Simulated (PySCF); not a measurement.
H6BeOSi2, singlet, at a GFN2-xTB geometry (such geometries of metal compounds can be far from the true shape), atoms displaced at random by about 0.08 Å a coordinate.

Input for PySCF:
```python
from pyscf import gto, scf, dft

mol = gto.M(
    atom='''
Be   -0.24867474    0.09206102    0.37697630
Si   -1.55235920    1.27181718    1.98153669
H    -1.94659535    0.46036145    3.12651565
H    -2.95763771    1.78606793    1.41017949
H    -0.69919428    2.35166490    2.49073704
O     0.41775806   -0.47901353   -0.64498620
Si    1.34988382   -0.99364949   -1.62284793
H     0.46133808   -2.00848797   -2.56011256
H     2.44725170   -1.85608758   -0.97151964
H     1.93750518   -0.19705366   -2.56772385
''',
    basis='6-31g',
    verbose=4,
)

mf = dft.RKS(mol)
mf.xc = 'b3lyp'
mf.kernel()
g = mf.nuc_grad_method()
grad = g.kernel()
```

Problem. Estimate the total energy that B3LYP/6-31G, gradient (PySCF) returns for this input.

Solution. -672.4876 Eh

Problem. Estimate the number of basis functions that B3LYP/6-31G, gradient returns for this input.

Solution. 56

Problem. Give the nuclear repulsion energy at the level B3LYP/6-31G, gradient.

Solution. 163.4848 Eh

Problem. What Mulliken (on the basis functions themselves) charges in atom order does B3LYP/6-31G, gradient give?

Solution. Be1 0.59, Si2 0.14, H3 -0.10, H4 -0.10, H5 -0.10, O6 -0.84, Si7 0.80, H8 -0.14, H9 -0.14, H10 -0.11

Problem. Give the HOMO energy at the level B3LYP/6-31G, gradient.

Solution. -7.49 eV

Problem. What HOMO-LUMO gap does B3LYP/6-31G, gradient give?

Solution. 6.92 eV
